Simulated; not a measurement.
Consider the hydrogenolysis of the Si–F bond: `CC(C)O[SiH](F)Cl` + H₂ → `CC(C)O[SiH2]Cl` + H–F.

Program: an electronic-structure code. Geometries: PBE0-D4/def2-TZVP. ΔE: electronic, gas phase. CBS: MP2 limit from def2 TZ/QZ plus the TZ coupled-cluster correction, frozen cores. This one scheme is used for every species. One conformer a species, not always the lowest.

```json
{"species": "`CC(C)O[SiH](F)Cl`", "CCSD/CBS(def2) energy (Eh)": "-1042.92598"}
{"species": "H₂", "CCSD/CBS(def2) energy (Eh)": "-1.17544"}
{"species": "`CC(C)O[SiH2]Cl`", "CCSD/CBS(def2) energy (Eh)": "-943.66084"}
{"species": "H–F", "CCSD/CBS(def2) energy (Eh)": "-100.38944"}
```

(1) Work out ΔE.

Largest T1 diagnostic among the species: 0.011.

Results:

(1) ΔE = (-943.66084) + (-100.38944) − (-1042.92598) − (-1.17544) = 0.05114 Eh = +1.39 eV. CCSD(T)/CBS gives +1.40 eV.

The D4 term adds +0.03 eV with B3LYP and +0.02 eV with PBE0; it sums over pairs of atoms, weighted by their polarisabilities, and B3LYP, whose exchange is more repulsive, gets the larger term.

B3LYP here is the variant with VWN-RPA as its local correlation; programs differ in this.

Wall-clock times of runs on species here: PBE0-D4/def2-TZVP relaxation (4 runs), 0.15 s to 2.9 min each. They ran on 2 threads of AMD EPYC 7R13 (where recorded), plus one NVIDIA H100 GPU for 2 of the runs. Some shared hosts and GPUs; development build.
